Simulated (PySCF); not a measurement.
Molecule: `s1c(C#CC)ccc1`, C$_{7}$H$_{6}$S.

Cartesian coordinates in Å; atom numbers follow the order of the lines, from 1:
```xyz
14

C    -3.4618   -0.0844    0.1413
C    -2.0204   -0.0138    0.1342
C    -0.8170    0.0335    0.1084
C     0.5793    0.1040    0.1036
C     1.4502   -0.4681   -0.7832
C     2.7987   -0.1888   -0.4848
C     2.9430    0.5894    0.6187
S     1.4333    1.0047    1.3290
H    -3.7859   -1.1240    0.1914
H    -3.8634    0.3649   -0.7673
H    -3.8550    0.4512    1.0050
H     1.1270   -1.0670   -1.6161
H     3.6244   -0.5533   -1.0700
H     3.8468    0.9512    1.0677
```

Frames of a GFN2-xTB Langevin trajectory at 300 K; GIAO PBE0/pcSseg-1 shieldings in PySCF 2.14, gas phase, non-relativistic; equivalent atoms averaged within each frame.

Shifts are taken against calculated references (same method and geometry level): 13C (σ = 186.93 ppm) and 1H (σ = 31.72 ppm) against TMS; 33S (σ = 503.73 ppm) against CS2. The references are static minima.

Problem. How do the shifts (ppm) fluctuate along the trajectory?

Solution. 
```csv
time (fs),C7,C6,C5,C4,C2,C3,C1,S8,H14,H13
optimised geometry,134.8,130.7,137.1,134.6,101.7,80.0,6.1,263,7.00,7.04
250,154.3,142.2,134.4,134.0,98.7,77.6,-0.4,299,7.81,7.72
425,131.2,125.0,137.7,144.1,101.3,81.7,6.7,305,7.14,6.53
625,141.5,132.6,140.3,130.0,97.7,83.4,5.9,216,7.33,7.74
800,132.6,134.7,143.1,133.7,107.3,82.2,10.5,258,6.76,7.24
1000,132.7,129.7,140.6,153.8,121.8,80.0,7.3,338,7.12,6.27
mean of frames,138.5,132.8,139.2,139.1,105.3,81.0,6.0,283,7.23,7.10
standard deviation,9.8,6.4,3.3,9.7,9.9,2.2,4.0,47,0.38,0.68
```

5 frames give an uncertainty of the mean of about the standard deviation over 2.2 at best, since frames this close in time may not be independent; classical motion lacks zero-point vibration, and the reference would need the same averaging.

Run times: 6 timed runs behind this (PBE0/pcSseg-1 NMR shielding; inputs of 14 atoms) took 22 s to 2.2 min of wall time each (median 86 s), on one thread of Intel Xeon at 2.5 GHz (where recorded). Some hosts were shared, so the times are rough.
